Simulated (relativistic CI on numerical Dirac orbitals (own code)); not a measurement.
Computed by Dirac-Coulomb-Breit CI, KLI orbitals optimised for each configuration, model QED (radiative potential, 1s self-energy scaled to tabulated hydrogen-like ionisation energies), unscaled Slater integrals (own radial code, finite nucleus).

The strongest absorption lines from the ground level of an ion, among the configurations computed and to levels below about 22600 eV (vacuum wavelength in nm, gf): 0.05527 (0.23), 0.06584 (0.48), 0.06801 (0.2), 0.06973 (0.94), 0.07215 (0.29), 0.08654 (2.3), 0.08824 (0.13), 0.09842 (0.2).

Task: Which ion is it?
A. Pa81+
B. Db95+
C. Pa83+
D. Pa79+

Result: A. Pa81+ has 10 electrons and the ground level 2s2 2p6 1S_0; the strongest line goes to 2s2 2p5 3d 1P°_1. The pattern of lines fixes the number of electrons, and along that sequence the line energies rise steadily with the charge (about as its square where n changes within one kind of shell, about linearly where n is kept but much faster in heavy ions where fine structure, which grows about as Z⁴, sets the gap, and irregularly where shells cross), which fixes Z. Configurations outside the model, such as inner-shell arrays, can give stronger lines. At this charge energies of transitions that change n are usually good to better than 1 %, and those within a shell (Δn = 0) to a few per cent.

LS names give the leading component of a level, which can be under half, so a name can repeat, a term be missing and a line seem to break the LS rules.

The run behind this took 0.72 s (wall time) on one thread (processor not recorded).
